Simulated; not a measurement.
Species: No+. Configuration: [Hg] 5f14 6p5.75 7s1 7p0.25 (fractional occupations, a model configuration).

All-electron calculation, Dirac Kohn-Sham, PW91, spin-unpolarised, spherical densities, finite nucleus; open shells are shared between the two j in proportion to 2j + 1; Fermi nuclear charge, rms radius 5.9 fm (estimated from 0.836 A^(1/3) + 0.57 fm). Program: a radial shooting solver on a logarithmic mesh with Libxc functionals.

Energy parts (hartree):
| part | energy |
|---|---|
| total | -36761.8929 |
| kinetic | 48013.0346 |
| electron-nucleus | -97674.8663 |
| Hartree | 13485.7366 |
| exchange-correlation | -585.7978 |

Orbitals (lengths in bohr, moments of r in powers of bohr):
1s1/2: occ. 2; eigenvalue (hartree) -5493.508; <r^4> 1.108e-07
2s1/2: occ. 2; eigenvalue (hartree) -1068.893; <r^4> 0.00001418
2p1/2: occ. 2; eigenvalue (hartree) -1036.384; <r^4> 7.778e-06
2p3/2: occ. 4; eigenvalue (hartree) -797.9748; <r^4> 0.00001798
3s1/2: occ. 2; eigenvalue (hartree) -278.4587; <r^4> 0.0005041
3p1/2: occ. 2; eigenvalue (hartree) -263.1300; <r^4> 0.0004170
3p3/2: occ. 4; eigenvalue (hartree) -206.7365; <r^4> 0.0007647
3d3/2: occ. 4; eigenvalue (hartree) -182.6260; <r^4> 0.0004707
3d5/2: occ. 6; eigenvalue (hartree) -171.9649; <r^4> 0.0005550
4s1/2: occ. 2; eigenvalue (hartree) -75.10367; <r^4> 0.009741
4p1/2: occ. 2; eigenvalue (hartree) -67.88412; <r^4> 0.009624
4p3/2: occ. 4; eigenvalue (hartree) -52.43964; <r^4> 0.01641
4d3/2: occ. 4; eigenvalue (hartree) -41.06442; <r^4> 0.01622
4d5/2: occ. 6; eigenvalue (hartree) -38.35562; <r^4> 0.01863
4f5/2: occ. 6; eigenvalue (hartree) -23.36432; <r^4> 0.01689
4f7/2: occ. 8; eigenvalue (hartree) -22.60297; <r^4> 0.01803
5s1/2: occ. 2; eigenvalue (hartree) -17.56034; <r^4> 0.1557
5p1/2: occ. 2; eigenvalue (hartree) -14.53050; <r^4> 0.1778
5p3/2: occ. 4; eigenvalue (hartree) -10.46290; <r^4> 0.3086
5d3/2: occ. 4; eigenvalue (hartree) -6.03422; <r^4> 0.4675
5d5/2: occ. 6; eigenvalue (hartree) -5.43777; <r^4> 0.5493
5f5/2: occ. 6; eigenvalue (hartree) -0.57302; <r^4> 3.916
5f7/2: occ. 8; eigenvalue (hartree) -0.48674; <r^4> 4.938
6s1/2: occ. 2; eigenvalue (hartree) -2.64363; <r^4> 3.874
6p1/2: occ. 1.91667; eigenvalue (hartree) -1.73637; <r^4> 6.284
6p3/2: occ. 3.83333; eigenvalue (hartree) -1.12456; <r^4> 14.25
7s1/2: occ. 1; eigenvalue (hartree) -0.38539; <r^4> 241.5
7p1/2: occ. 0.0833333; eigenvalue (hartree) -0.24341; <r^4> 633.4
7p3/2: occ. 0.166667; eigenvalue (hartree) -0.19639; <r^4> 1234

The highest occupied level is 7p3/2 at -5.344 eV. The density falls to 0.001 e/bohr^3 at r = 4.46 bohr. The electron density at the nucleus is 1.449e+07 e/bohr^3. Summed over all electrons, <r^2> = 69.89 bohr^2, which gives a Langevin (diamagnetic) susceptibility term of -55.4 x 10^-6 cm^3/mol.

Run on one thread of a shared host, so times are rough (Arm Neoverse V2): 0.21 s of CPU time, 0.21 s wall, 16 iterations on 2398 mesh points.
